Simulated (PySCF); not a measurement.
Spinor energies of Th⁴⁵⁺ (thorium, charge +45)

Start: [Kr] 4d9; 4d3/2 filled at m_j = -3/2, -1/2, +1/2, +3/2; 4d5/2 filled at m_j = -3/2, -1/2, +1/2, +3/2, +5/2. Calculated with PySCF 2.14 in an uncontracted even-tempered set (16 s from 6 bohr⁻², ratio 2.8; 14 p from 7.8 bohr⁻², ratio 2.8; 9 d from 7.8 bohr⁻², ratio 2.8; 3 f from 34 bohr⁻², ratio 3): generalised Hartree-Fock with the X2C-1e Hamiltonian and a Gaussian nucleus; one run each with spin-orbit coupling (SO) switched off, then screened by Boettger's factors.

```tsv
spinor shell	electrons	ε, spin-free (eV)	ε, screened SO (eV)	weight of nominal j (screened SO)	rms radius, screened SO (bohr)
1s1/2	2	-112382.5	-112314.2	1.000	0.0158
2s1/2	2	-22690.2	-22668.4	1.000	0.0640
2p1/2	2	-19373.0	-21895.6	1.000	0.0537
2p3/2	4	-19373.0	-18459.7	1.000	0.0630
3s1/2	2	-7277.4	-7270.2	1.000	0.162
3p1/2	2	-6332.9	-6923.4	1.000	0.154
3p3/2	4	-6332.9	-6112.5	1.000	0.172
3d3/2	4	-5473.7	-5571.8	1.000	0.149
3d5/2	6	-5473.7	-5403.7	1.000	0.154
4s1/2	2	-3165.5	-3163.0	1.000	0.335
4p1/2	2	-2818.2	-3007.1	1.000	0.334
4p3/2	4	-2818.2	-2746.2	1.000	0.368
4d3/2	4	-2480.3	-2510.5	0.998	0.351
4d5/2	5	-2480.3	-2458.5	0.999	0.359
```

```csv
quantity,spin-free,screened SO
E (hartree),-25105.97106,-25179.01711
M_J,5/2,5/2
⟨J²⟩,8.750,8.750
⟨L²⟩,6.000,6.209
⟨S²⟩,0.750,0.960
```

Each row is a mean over spinors that exchange with the open shell spreads, by up to 18.237 eV (4p3/2).

Breit and QED terms are absent; they matter most for the inner s and p1/2 levels.

Densities and radii are taken from the X2C orbitals without a picture-change correction, which distorts them close to the nucleus.

Without spin-orbit coupling the j labels of p, d and f shells carry no meaning; the spin-free column gives the mean over the occupied spinors of each nl shell.

Two timed runs behind this took 7.6 s of wall time each, on one thread of Arm Neoverse V1. The hosts were shared, so the times are rough. Work shared with other runs, such as the integrals, isn't counted.
